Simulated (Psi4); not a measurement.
Intermolecular potential of C4H12Ge ··· CO (SMILES C[C](C)(C)[GeH3] and [C-]#[O+]). Monomers: optimised at B3LYP-D3(BJ) (def2-SVP and def2-TZVP), held rigid. Orientation: lowest of the rigid-body minima from ten starts at GFN2-xTB. The monomers approach along the line of their centres of mass (distance R); nothing else relaxes.

Methods: PBE/def2-TZVP, counterpoise-corrected (Psi4); PBE-D3(BJ)/def2-TZVP, counterpoise-corrected (Psi4); B3LYP-D3(BJ)/def2-TZVP, counterpoise-corrected (Psi4); SAPT0/jun-cc-pVDZ, frozen core (Psi4).

Interaction energies in kcal/mol; the last columns give the difference from SAPT0:

| R / Å | PBE/def2-TZVP | PBE-D3(BJ)/def2-TZVP | B3LYP-D3(BJ)/def2-TZVP | SAPT0/jun-cc-pVDZ | PBE/def2-TZVP − SAPT0/jun-cc-pVDZ | PBE-D3(BJ)/def2-TZVP − SAPT0/jun-cc-pVDZ | B3LYP-D3(BJ)/def2-TZVP − SAPT0/jun-cc-pVDZ |
|---|---|---|---|---|---|---|---|
| 3.26 | 18.95 | 16.79 | 20.15 | 21.16 | -2.22 | -4.38 | -1.01 |
| 3.46 | 11.44 | 9.34 | 11.42 | 12.78 | -1.33 | -3.44 | -1.36 |
| 3.65 | 6.88 | 4.94 | 6.24 | 7.60 | -0.72 | -2.66 | -1.36 |
| 3.84 | 3.97 | 2.21 | 2.99 | 4.25 | -0.28 | -2.03 | -1.26 |
| 4.05 | 2.00 | 0.45 | 0.89 | 1.97 | 0.03 | -1.51 | -1.08 |
| 4.36 | 0.51 | -0.73 | -0.51 | 0.28 | 0.23 | -1.01 | -0.79 |
| 4.66 | -0.07 | -1.04 | -0.87 | -0.32 | 0.26 | -0.71 | -0.54 |
| 5.14 | -0.27 | -0.90 | -0.71 | -0.47 | 0.19 | -0.43 | -0.24 |
| 5.87 | -0.16 | -0.45 | -0.32 | -0.28 | 0.11 | -0.18 | -0.04 |
| 6.83 | -0.04 | -0.15 | -0.11 | -0.11 | 0.07 | -0.04 | 0.00 |
| 8.16 | 0.00 | -0.04 | -0.04 | -0.04 | 0.03 | 0.00 | 0.00 |

PBE/def2-TZVP is furthest from SAPT0/jun-cc-pVDZ at 3.26 (-2.22 kcal/mol, below); its mean absolute difference over the points is 0.50 kcal/mol.

PBE-D3(BJ)/def2-TZVP is furthest from SAPT0/jun-cc-pVDZ at 3.26 (-4.38 kcal/mol, below); its mean absolute difference over the points is 1.49 kcal/mol.

B3LYP-D3(BJ)/def2-TZVP is furthest from SAPT0/jun-cc-pVDZ at 3.65 (-1.36 kcal/mol, below); its mean absolute difference over the points is 0.70 kcal/mol.
